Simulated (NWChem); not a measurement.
```tsv
	SMILES	formula	geometry optimised at
A	[Ge]([O]C)[Cl]	CH3ClGeO, singlet	PBE0/def2-SVP
B	F[Si][SiH3]	Si2H3F, singlet	PBE-D3(BJ)/def2-SVP
C	[OH][Zr]([OH])([Cl])[Cl]	ZrH2O2Cl2	PBE0/def2-SVP
D	O[SiH](O)O	SiH4O3	PBE0/def2-SVP
```

Rank by dipole moment, lowest first, as NWChem gives it at LDA (Slater exchange, PW92)/def2-SVP; def2 core potentials past Kr. Flexible species stand in one conformer each, which need not be the lowest.

B (0.83 D), A (1.15 D), D (1.76 D), C (3.99 D)
